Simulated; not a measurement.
Eight cases of atomisation energy with Al to Br (electronic energies, kJ/mol), geometries: B3LYP-D3(BJ)/def2-TZVP. Functionals by the program in def2-TZVPD; columns hold the difference against the high level (AFQMC by cisd_afqmc): A = CCSD(T)/CBS(cc-pV(T+d)Z,cc-pV(Q+d)Z) + [CCSDT(Q) - CCSD(T)]/cc-pV(D+d)Z + core + X2C; B = CCSD(T)/CBS(cc-pVQZ,cc-pV5Z) + [CCSDT(Q) - CCSD(T)]/cc-pVTZ; C = CCSD(T)/CBS(cc-pVQZ,cc-pV5Z) + [CCSDT(Q) - CCSD(T)]/cc-pVTZ + [CCSDTQ - CCSDT(Q)]/cc-pVDZ; D = CCSD(T)/CBS(cc-pVTZ,cc-pVQZ) + [CCSDT(Q) - CCSD(T)]/cc-pVDZ. The cases were drawn at random from those of this class that have a high level and all functionals, leaving out states under which another spin lies or may lie. Left out are anions, K, Ca, elements past Kr, ionisation of Li, Na and Mg, pi-pi* triplets of linear molecules and other triplets made from a closed-shell parent. Runs that doubt their state, and full CI more than 15 mEh from coupled cluster, are set aside; a case stays where another high level and all functionals remain. AFQMC serves as high level only in triple zeta or larger, with a steady walk, a bar under 0.8 kcal/mol and agreement with other high levels or trials where they ran; where none ran, an unstable determinant or (outside 3d species) a high T1 diagnostic also bars it, so strongly correlated cases are thinned. No case was kept or dropped by the size of a functional's miss. Each difference is the functional minus the high level; affinities count positive where energy is released, gaps as the second state minus the first. Open shells are spin-unrestricted; no spin-orbit coupling. Cores are frozen in correlated methods (noble-gas shells, and filled d and f shells in the p block). Rows without X2C or -DK are non-relativistic. CBS(X,Y): correlation extrapolated as X^-3, Hartree-Fock from the larger set (Q,5: extrapolated as (X+1)exp(-9√X)). A bracket is a step between two methods taken in the basis named. Functionals run without relativity, which enters their differences only against level A, the one with X2C. Double hybrids freeze cores in their MP2 part, which isn't extrapolated to the basis limit, so part of B2PLYP's underbinding here comes from the triple-zeta basis and not from the functional. '+ core + X2C': CCSD(T) terms for core correlation (cc-pwCVTZ, 1s frozen past Ne) and scalar relativity (cc-pVTZ-DK). Where a partner has so few electrons that a lower coupled-cluster level is exact, that level stands in. Spin-orbit terms, left out, reach several kcal/mol for Br and I, and more for heavier atoms. The UHF reference of H4BOSi ([O]B[SiH3], doublet) is spin-contaminated (<S^2> up to 0.04 over the pure value in the sets run).

```csv
case,level,value,PBE,B2PLYP,CAM-B3LYP
GeNH2Br (SMILES [NH2][Ge][Br]),B,1507.4,40.8,-20.7,-6.8
"CH4BSe (SMILES C[B][SeH], doublet)",D,2301.9,62.0,-18.3,12.2
"H3BAsO (SMILES O[B][AsH2], doublet)",D,1816.2,63.1,-12.3,26.1
"H3SiSO (SMILES S[SiH]O, doublet)",A,1887.6,4.8,-46.5,-23.1
"H3GeO2 (SMILES [O][GeH2][OH], doublet)",D,1785.3,4.8,-46.1,-15.7
BAsH4 (SMILES B[AsH2]),C,1637.5,19.3,-5.0,31.1
"H4BSiO (SMILES [O]B[SiH3], doublet)",A,2275.6,36.0,-22.3,15.5
BH4SCl (SMILES BCl.S),A,2059.2,9.8,-41.7,-19.0
```

Over these rows, PBE: mean +30.1, mean absolute 30.1, median absolute 27.6, largest +63.1; B2PLYP: mean -26.6, mean absolute 26.6, median absolute 21.5, largest -46.5; CAM-B3LYP: mean +2.5, mean absolute 18.7, median absolute 17.3, largest +31.1 kJ/mol. PBE lies above in 8 and below in 0 of the eight.
